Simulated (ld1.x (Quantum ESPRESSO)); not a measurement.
# Logarithmic derivatives: mendelevium (Md), ultrasoft

```json
{"Element": "Md", "Generator": "ld1.x (Quantum ESPRESSO) 7.5", "Type": "ultrasoft", "Functional": "BP86", "Relativity": "scalar-relativistic", "Frozen core": "[Xe] 4f14 5d10", "Valence charge": "23", "Reference configuration": "5f13 6s2 6p6 6d0 7s2 7p0", "Partial waves": "6s (bound): rcut 1.55, rcutus 2.00 bohr; 7s (bound): rcut 1.55, rcutus 2.00 bohr; 6p (bound): rcut 2.10, rcutus 2.30 bohr; 7p (bound, empty): rcut 2.10, rcutus 2.30 bohr; 6d (bound, empty): rcut 3.20, rcutus 3.45 bohr; 6d channel at 0.3 Ry: rcut 3.20, rcutus 3.45 bohr; 5f (bound): rcut 0.70, rcutus 0.90 bohr; 5f channel at 0.1 Ry: rcut 0.70, rcutus 0.90 bohr", "Local potential": "all-electron potential smoothed inside 3.22 bohr (lloc = -1)", "Core correction": "none", "Augmentation charge": "PSQ, inside the norm-conserving radii"}
```

The phase is arctan(r·u′/u) with u = r·R(r), unwrapped; energies in Ry, scanned from -7 to 5 Ry. A pole is an energy at which the radial function vanishes at the test radius. The pseudo phase is shifted by a multiple of π to meet the all-electron one at the reference energy, and phase errors are pseudo minus all-electron; the curves can meet again beyond the range given. Levels narrower than the energy grid can be missing from the lists of poles.

```csv
channel,radius (bohr),reference energy (Ry),"poles, all-electron","poles, pseudo",unbroken range about the reference energy with phases within 0.05 rad,phase error 1 Ry above the reference energy (rad)
s,3.73,-0.31,"-4.57, 0.53, 4.92","-4.57, 0.53, 4.83",the whole range,-0.000
p,3.73,-0.06,"-1.84, 1.72","-1.84, 1.72",below 3.8,+0.000
d,3.73,-0.04,"0.40, 3.60","0.40, 3.48",below 4.4,+0.000
f,3.73,-0.40,"-0.39, 2.40","-0.39, 2.42",below 3.6,+0.000
```

Phases in the p channel:

```csv
E (Ry),all-electron,pseudo
-7.00,1.467,1.467
-6.48,1.462,1.462
-5.96,1.457,1.457
-5.44,1.452,1.452
-4.92,1.445,1.445
-4.40,1.437,1.437
-3.88,1.427,1.427
-3.36,1.415,1.415
-2.84,1.397,1.397
-2.32,1.367,1.367
-1.80,-1.679,-1.679
-1.28,-1.810,-1.810
-0.76,-1.899,-1.899
-0.24,-2.126,-2.126
0.28,-3.359,-3.359
0.80,-4.430,-4.430
1.32,-4.638,-4.637
1.84,-4.730,-4.730
2.36,-4.802,-4.801
2.88,-4.892,-4.890
3.40,-5.095,-5.087
3.92,-6.356,-6.284
4.44,-7.516,-7.506
4.96,-7.702,-7.699
```

The run behind this took 4.2 s of wall time on one thread (processor not recorded).
